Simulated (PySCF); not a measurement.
F₃Ge, charge +3, singlet, at a GFN2-xTB geometry of the parent state (a state made from the parent by changing its charge); PySCF with SVWN5/STO-3G.

Input for PySCF:
```python
from pyscf import gto, scf, dft

mol = gto.Mole()
mol.atom = '''
    F    -1.06955497   -1.29731150    0.03732072
    Ge    0.00000000    0.00000000   -0.00000000
    F     1.65849644   -0.27790088   -0.02276996
    F    -0.58894146    1.57521237   -0.01455076
'''
mol.basis = 'sto-3g'
mol.charge = 3
mol.verbose = 3
mol.build()

mf = dft.RKS(mol)
mf.xc = 'lda,vwn'
mf.kernel()
mf.analyze()
```

Problem. What does PySCF print? Leave out banner, timings and long lists.

Solution. 
```
SCF not converged.
SCF energy = -2340.25254528455
**** MO energy ****
MO #1   energy= -392.939100697236  occ= 2
MO #2   energy= -48.428124446891   occ= 2
MO #3   energy= -44.2991961008243  occ= 2
MO #4   energy= -44.2984546260168  occ= 2
MO #5   energy= -44.2981994098591  occ= 2
MO #6   energy= -25.0760405212749  occ= 2
MO #7   energy= -25.034116157943   occ= 2
MO #8   energy= -24.943298638543   occ= 2
MO #9   energy= -6.41851172942296  occ= 2
MO #10  energy= -4.70604210310235  occ= 2
MO #11  energy= -4.70517441142479  occ= 2
MO #12  energy= -4.70158678676633  occ= 2
MO #13  energy= -2.06705244920648  occ= 2
MO #14  energy= -2.03850868957065  occ= 2
MO #15  energy= -1.98589102638538  occ= 2
MO #16  energy= -1.37345027666842  occ= 2
MO #17  energy= -1.32831235068628  occ= 2
MO #18  energy= -1.29350338861943  occ= 2
MO #19  energy= -1.28581262825452  occ= 2
MO #20  energy= -1.28253211783996  occ= 2
MO #21  energy= -1.26326985641393  occ= 2
MO #22  energy= -1.2610170187256   occ= 2
MO #23  energy= -1.25338257654749  occ= 2
MO #24  energy= -1.25029768262631  occ= 2
MO #25  energy= -1.22032486815441  occ= 2
MO #26  energy= -1.21526223108465  occ= 2
MO #27  energy= -1.18847863977514  occ= 2
MO #28  energy= -1.18572240322194  occ= 2
MO #29  energy= -1.15002380516757  occ= 0
MO #30  energy= -0.987350778696812 occ= 0
MO #31  energy= -0.929241866284527 occ= 0
MO #32  energy= -0.736646771044267 occ= 0
MO #33  energy= -0.729947869141847 occ= 0
 ** Mulliken atomic charges  **
charge of    0F =     -0.25265
charge of    1Ge =      1.86173
charge of    2F =     -0.16606
charge of    3F =      1.55697

WARN: System has nonzero charge 3; the dipole moment is origin-dependent.
Location of origin: [0. 0. 0.]

Dipole moment(X, Y, Z, Debye): -4.42101, 13.36533, -0.13955
```

The run did not converge; its last values are not results.
